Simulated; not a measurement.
Consider the formal exchange of groups at the Si–N bond: `N[SiH]1NCN1` + `N#CC=O` → `O=C[SiH]1NCN1` + `N#CN`.

Computed with an electronic-structure code on PBE0-D4/def2-TZVP structures; ΔE is electronic, products minus reactants. CCSD(T)/CBS is the MP2 limit (def2-TZVPP, def2-QZVPP) plus CCSD(T) − MP2 in def2-TZVPP, frozen cores. This one scheme is used for every species. DFT in def2-TZVPP. B3LYP here is the variant with VWN-RPA as its local correlation; programs differ in this. Each species was taken in one conformer, which may not be the lowest.

`N[SiH]1NCN1`:

Cartesian coordinates in Å:
```
N -0.524 -0.953 1.807
Si 0.370 -0.024 0.705
N -0.423 1.169 -0.268
C -0.002 0.498 -1.503
N 0.681 -0.634 -0.879
H -0.248 -1.054 2.768
H -1.433 -1.338 1.614
H 1.541 0.400 1.521
H -0.397 2.174 -0.234
H -0.851 0.193 -2.132
H 0.673 1.117 -2.110
H 0.612 -1.547 -1.289
```

`N#CC=O`:

```xyz
5

N    -0.909   -0.997   -1.500
C    -0.396   -0.447   -0.631
C     0.270    0.297    0.444
O     0.361   -0.128    1.556
H     0.674    1.275    0.131
```

`O=C[SiH]1NCN1`:

Cartesian coordinates in Å:
```
O -0.641 -2.613 -0.792
C 0.399 -2.087 -0.473
Si 0.399 -0.468 0.566
N -1.101 0.371 0.589
C -0.501 1.492 -0.151
N 0.871 0.967 -0.263
H 1.364 -2.560 -0.787
H 1.083 -0.815 1.848
H -2.004 0.036 0.298
H -0.970 1.647 -1.131
H -0.541 2.433 0.412
H 1.641 1.597 -0.118
```

`N#CN`:

```xyz
5

N     1.097    0.846   -1.306
C     0.403    0.382   -0.509
N    -0.430   -0.102    0.415
H    -1.060   -0.821    0.092
H    -0.010   -0.305    1.309
```

(1) Is it downhill or uphill in electronic energy at CCSD(T)/CBS, and by how much? (An estimate is asked.)

(2) What do these levels give: PBE-D4, B3LYP-D4, ωB97X-V, PBE, r2SCAN, PBE0, HF/def2-TZVPP, MP2/def2-QZVPP, SCS-MP2/def2-QZVPP, HF/CBS(def2), MP2/CBS(def2), CCSD/CBS(def2)? (Estimate.)

Largest T1 diagnostic among the species: 0.016.

Answers

(1) The calculation gave: Uphill: ΔE = +1.27 eV.

(2) Computed: PBE-D4 1.08, B3LYP-D4 1.15, ωB97X-V 1.14, PBE 1.08, r2SCAN 1.18, PBE0 1.10, HF/def2-TZVPP 1.19, MP2/def2-QZVPP 1.34, SCS-MP2/def2-QZVPP 1.33, HF/CBS(def2) 1.20, MP2/CBS(def2) 1.34, CCSD/CBS(def2) 1.26 eV.

In def2-TZVPP, CCSD(T) changes the Hartree–Fock value by +0.08 eV (the triples alone add +0.01 eV) and MP2 changes it by +0.15 eV.

Wall times of runs on species here (5 to 12 atoms): PBE-D4/def2-TZVPP single point (4 runs), 0.85 to 3.5 s each on 2 to 4 threads; B3LYP-D4/def2-TZVPP single point (4 runs), 1.1 to 7 s each on 2 to 4 threads; wB97X-V/def2-TZVPP single point (4 runs), 2.5 to 11 s each on 2 to 4 threads; PBE0-D4/def2-TZVP relaxation (4 runs), 7.5 s to 3.8 min each on 2 to 4 threads; CCSD(T)/def2-QZVPP single point, 25 s on 4 threads; CCSD(T)/def2-TZVPP single point (4 runs), 2.7 s to 6.2 min each on 2 to 4 threads. They ran on various Arm Neoverse processors. The hosts were shared, so the times are rough. The program was a development build.
